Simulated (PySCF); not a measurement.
Lv⁹⁸⁺ (livermorium, charge +98): Hartree-Fock from Schrödinger to Dirac-Coulomb-Breit

Occupied: 1s1/2, 2s1/2, 2p1/2, 2p3/2, 3s1/2, 3p1/2, 3p3/2. Hartree-Fock calculated with PySCF 2.14 in an even-tempered Gaussian basis (18 s from 22 bohr⁻², ratio 2.3; 17 p from 26 bohr⁻², ratio 2.3), Gaussian nucleus throughout. NR is non-relativistic, sf-X2C the spin-free one-electron X2C Hamiltonian, X2C adds the bare one-electron spin-orbit term, X2C-SNSO screens it by Boettger's factors, DC is four-component Dirac-Coulomb, and the Gaunt and Breit terms are added at first order (total energies over the DC spinors, levels after relaxing the spinors in that mean field). QED terms are absent. Levels marked empty are virtual spinors of this ion; the basis has s and p functions only, so 3d, which can lie below the n = 4 levels, is absent.

```tsv
level (eV)	NR	sf-X2C	X2C	X2C-SNSO
1s1/2	-173135.3	-222293.6	-221888.7	-221907.0
2s1/2	-39304.6	-54143.2	-54020.7	-54025.9
2p1/2	-38623.0	-42477.8	-53349.0	-53030.0
2p3/2	-38623.0	-42477.8	-39569.5	-39614.6
3s1/2	-16398.2	-20950.2	-20915.4	-20917.0
3p1/2	-16097.9	-17663.8	-20570.9	-20489.7
3p3/2	-16097.9	-17663.8	-16836.0	-16849.0
4s1/2 (empty)	-8794.3	-10642.3	-10632.9	-10633.3
4p1/2 (empty)	-8670.6	-9386.8	-10493.5	-10463.3
4p3/2 (empty)	-8670.6	-9386.8	-9064.1	-9069.2
```

Where do the four-component calculations put these levels?

1s1/2: DC -222451.5, DC+Gaunt -221216.8, DC+Breit -221296.7; 2s1/2: DC -54139.2, DC+Gaunt -53964.5, DC+Breit -53981.7; 2p1/2: DC -53179.4, DC+Gaunt -52900.7, DC+Breit -52918.7; 2p3/2: DC -39670.1, DC+Gaunt -39534.6, DC+Breit -39554.1; 3s1/2: DC -20945.1, DC+Gaunt -20899.8, DC+Breit -20905.6; 3p1/2: DC -20529.8, DC+Gaunt -20460.8, DC+Breit -20467.0; 3p3/2: DC -16863.0, DC+Gaunt -16827.3, DC+Breit -16833.8; 4s1/2 (empty): DC -10643.4, DC+Gaunt -10625.8, DC+Breit -10628.4; 4p1/2 (empty): DC -10478.4, DC+Gaunt -10452.4, DC+Breit -10455.3; 4p3/2 (empty): DC -9074.2, DC+Gaunt -9060.4, DC+Breit -9063.3 (eV).

```
Hamiltonian  E (hartree)  E − E(DC) (hartree)  CPU seconds
         NR  -30858.4467            7275.7039          0.6
     sf-X2C  -37618.8384             515.3122         0.47
        X2C  -38105.1434              29.0072         0.47
   X2C-SNSO  -38083.2827              50.8679         0.47
         DC  -38134.1506               0.0000           22
   DC+Gaunt  -38051.0465              83.1040           37
   DC+Breit  -38058.1814              75.9692          100
```

Weight of the small component: 1s1/2 0.226, 2s1/2 0.0568, 2p1/2 0.0577, 2p3/2 0.0426, 3s1/2 0.0216, 3p1/2 0.0217, 3p3/2 0.0176, 4s1/2 0.0109, 4p1/2 0.0108, 4p3/2 0.00917.

The whole ladder took 160 s of wall time on 1 thread of Neoverse-V1 (shared host), launched as `OMP_NUM_THREADS=1 python relrun3.py TASK.json OUT` (a driver that calls PySCF for each Hamiltonian).
